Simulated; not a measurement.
CH$_{3}$Be, doublet, at a GFN2-xTB geometry (such geometries of metal compounds can be far from the true shape) (the spin is typed, not shown lowest); the program with B3LYP/pcseg-1.

A correct input:

The program was given this input:
Input:
```yaml
crystal:
  periodic: [false, false, false]
  atoms:
    - {symbol: Be, position_ang: [-0.90817674, -0.55777950, -0.75170537]}
    - {symbol: C, position_ang: [0.30312316, 0.18617069, 0.25089754]}
    - {symbol: H, position_ang: [0.87268729, -0.53036653, 0.84575680]}
    - {symbol: H, position_ang: [-0.10734194, 0.89666248, 0.97090187]}
    - {symbol: H, position_ang: [1.04862262, 0.74779794, -0.31522242]}
basis:
  gaussian:
    orbitals: pcseg-1.json
hamiltonian:
  xc: b3lyp
magnetization: {spin_polarized: true, initial_magnetization: 1}
```
The basis file holds pcseg-1 in the JSON format of the Basis Set Exchange.

It converges to -54.58394 Eh.

Edit:
```diff
   xc: b3lyp
-magnetization: {spin_polarized: true, initial_magnetization: 1}
```

### Question
What does the program do after this edit?

### Answer
The magnetization block was left out for an open shell. The run ends without an error, but with the result of another method (restricted open-shell): -54.58377 Eh against -54.58394 Eh for the correct input (0.105 kcal/mol).

Edit:
```diff
   xc: b3lyp
-magnetization: {spin_polarized: true, initial_magnetization: 1}
+magnetization: {spin_polarized: true, initial_magnetization: 2}
```

### Question
What happens when this is run?

### Answer
initial_magnetization was given the multiplicity, not the unpaired electrons. The program stops before any SCF cycle: `Error: a molecule whose nuclei and cores have a total charge of 13 cannot have a net charge of 0 together with 2 unpaired electrons`.

Edit:
```diff
   atoms:
-    - {symbol: Be, position_ang: [-0.90817674, -0.55777950, -0.75170537]}
+    - {symbol: Be, position: [-0.90817674, -0.55777950, -0.75170537]}
```

### Question
Predict the outcome of the edited job.

### Answer
position was typed without its unit. The program stops before any SCF cycle: `Error: invalid value for 'crystal.atoms': an atom of a molecule in open space has symbol and position_ang alone`.

Edit:
```diff
 crystal:
-  periodic: [false, false, false]
   atoms:
```

### Question
What happens when this is run?

### Answer
periodic was left out. The program stops before any SCF cycle: `Error: YAML parse error: error: line 2 column 3: crystal: missing field 'lattice' (a structure is typed as 'lattice' and 'atoms', a molecule's as 'atoms' in Å alone, or read from a run's directory, 'checkpoint')`.
